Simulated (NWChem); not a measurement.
```csv
,SMILES,formula,geometry optimised at
A,OB(F)F,BHOF2,PBE0/def2-SVP
B,[NH2][AlH][NH2],AlN2H5,PBE0/def2-SVP
C,FC(F)=CC(F)F,C3H2F4,PBE0/def2-SVP
D,C[SiH2][SiH3],CH8Si2,PBE0/def2-SVP
```

Rank by static isotropic polarisability, lowest first, as NWChem gives it at B3LYP/6-31+G*. Flexible species stand in one conformer each, which need not be the lowest.

A (17.5 bohr³), C (39.1 bohr³), B (41.5 bohr³), D (66.9 bohr³)
